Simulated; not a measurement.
Consider the formal exchange of groups at the Si–C bond: `F[SiH]([SiH3])[CH2][AlH2]` + `N=CF` → `N=C(F)[SiH](F)[SiH3]` + `[CH3][AlH2]`.

Gas-phase electronic energies from the program, PBE0-D4/def2-TZVP geometries. CBS: MP2 limit from def2 TZ/QZ plus the TZ coupled-cluster correction, frozen cores. This one scheme is used for every species. DFT in def2-TZVPP. B3LYP here is the variant with VWN-RPA as its local correlation; programs differ in this. Each species was taken in one conformer, which may not be the lowest.

```tsv
level	ΔE (kJ/mol)	difference from CCSD(T)/CBS
PBE-D4	33.0	4.1
r2SCAN-D4	32.2	3.3
PBE0-D4	36.0	7.1
B3LYP-D4	21.3	-7.6
ωB97X-V	25.9	-3.0
ωB97M-V	29.8	0.9
B2PLYP	19.6	-9.3
PBE	28.7	-0.2
r2SCAN	31.3	2.4
PBE0	32.3	3.4
B3LYP	14.3	-14.6
HF/def2-TZVPP	8.7	-20.2
MP2/def2-TZVPP	30.6	1.7
SCS-MP2/def2-TZVPP	24.0	-4.9
CCSD/def2-TZVPP	25.7	-3.2
CCSD(T)/def2-TZVPP	28.1	-0.8
HF/def2-QZVPP	9.3	-19.6
MP2/def2-QZVPP	31.3	2.4
SCS-MP2/def2-QZVPP	24.5	-4.4
HF/CBS(def2)	9.4	-19.5
MP2/CBS(def2)	31.4	2.5
CCSD/CBS(def2)	26.5	-2.4
CCSD(T)/CBS	28.9	0
```

Largest T1 diagnostic among the species: 0.014.

The D4 term adds +7.0 kJ/mol with B3LYP and +3.7 kJ/mol with PBE0; it sums over pairs of atoms, weighted by their polarisabilities, and B3LYP, whose exchange is more repulsive, gets the larger term. From PBE to PBE0 (25 % exact exchange), in def2-TZVPP and without D4, ΔE moves by +3.6 kJ/mol.

CCSD(T)/CBS has its own doubt, a few kJ/mol and more with outer-core shells, so smaller differences from it don't rank the levels.

Wall-clock times of runs on species here (5 to 13 atoms): PBE-D4/def2-TZVPP single point (4 runs), 0.8 to 4.2 s each on 2 to 4 threads; B97M-V/def2-TZVPP single point (3 runs), 2.3 to 7.5 s each on 2 to 4 threads; PBE0-D4/def2-TZVP relaxation (4 runs), 4.3 to 50 s each on 2 to 4 threads; CCSD(T)/def2-QZVPP single point (2 runs), 5.7 to 6.2 min each on 2 threads. They ran on various Arm Neoverse and Intel Xeon processors (where recorded). Some hosts were shared, and the program was a development build.
